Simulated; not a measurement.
The numbers below are computed, except where a source is named.
Task: Orbital eigenvalues (eV) of the radium ion Ra+, [Rn] 7s1, of relativity; Dirac values are averaged over j with weights 2j + 1. Spin-unpolarised spherical Kohn-Sham, PBEsol, point nucleus unless stated (finite: rms radius 5.7211 fm), a radial shooting solver on a logarithmic mesh with Libxc functionals. A level marked "c x" has the speed of light scaled by that factor.

| shell | non-rel. |
|---|---|
| 3p | -3627.8 |
| 3d | -3142.7 |
| 4s | -945.48 |
| 4p | -828.00 |
| 4d | -609.62 |
| 4f | -309.28 |
| 5s | -199.61 |
| 5p | -156.22 |
| 5d | -81.928 |
| 6s | -33.711 |
| 6p | -22.367 |
| 7s | -6.9771 |

Give the values at the level "Dirac, c x 2".

Result: 
shell  Dirac, c x 2  change of magnitude (%)
3p          -3697.4                    +1.92
3d          -3137.3                    -0.17
4s          -989.90                    +4.70
4p          -844.27                    +1.97
4d          -606.75                    -0.47
4f          -301.64                    -2.47
5s          -209.02                    +4.71
5p          -158.59                    +1.52
5d          -80.252                    -2.05
6s          -35.015                    +3.87
6p          -22.389                    +0.10
7s          -7.1161                    +1.99

Run times: of two timed runs behind this, the shorter took 0.14 s of wall time and the longer 0.24 s, on one thread of Intel Xeon Platinum 8488C. The hosts were shared with other jobs.
